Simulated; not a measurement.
Values are calculated unless marked as measured or tabulated.
Rn53+, 33 electrons, occupied as [Ar] 3d10 4s2 4p3.

Code: a radial shooting solver on a logarithmic mesh with Libxc functionals. Model: Dirac Kohn-Sham, relativistic LDA (MacDonald-Vosko exchange, VWN5 correlation), spin-unpolarised, spherical densities, finite nucleus; open shells fill j = l - 1/2 first; Fermi nuclear charge, rms radius 5.6915 fm.

Energy parts (eV):
| part | energy |
|---|---|
| total | -582304.77 |
| kinetic | 696861.29 |
| electron-nucleus | -1378144.90 |
| Hartree | 105603.49 |
| exchange-correlation | -6624.65 |

Orbitals (lengths in bohr, moments of r in powers of bohr):
\begin{tabular}{lrrr}
orbital & occ. & eigenvalue (eV) & <r> \\ \hline
1s1/2 & 2 & -100559.9 & 0.01512 \\
2s1/2 & 2 & -20694.36 & 0.06272 \\
2p1/2 & 2 & -20051.50 & 0.05117 \\
2p3/2 & 4 & -17333.27 & 0.06050 \\
3s1/2 & 2 & -7141.581 & 0.1606 \\
3p1/2 & 2 & -6855.432 & 0.1510 \\
3p3/2 & 4 & -6215.304 & 0.1669 \\
3d3/2 & 4 & -5760.241 & 0.1440 \\
3d5/2 & 6 & -5623.332 & 0.1487 \\
4s1/2 & 2 & -3459.098 & 0.3193 \\
4p1/2 & 2 & -3333.291 & 0.3139 \\
4p3/2 & 1 & -3115.150 & 0.3365 \\
\end{tabular}

The highest occupied level is 4p3/2 at -3115.1 eV. For comparison, the ionisation energy in NIST's Atomic Spectra Database is 3149 eV (theoretical). In exact Kohn-Sham theory the highest level is minus the ionisation energy, but local and semilocal functionals leave it too shallow, through self-interaction and a potential that decays too fast; potentials with the right tail come closer.

Beside tabulated values, note that spin-unpolarised runs miss the spin-polarisation part of the exchange energy of open shells.

The run behind this took 0.09 s of wall time on one thread (processor not recorded).
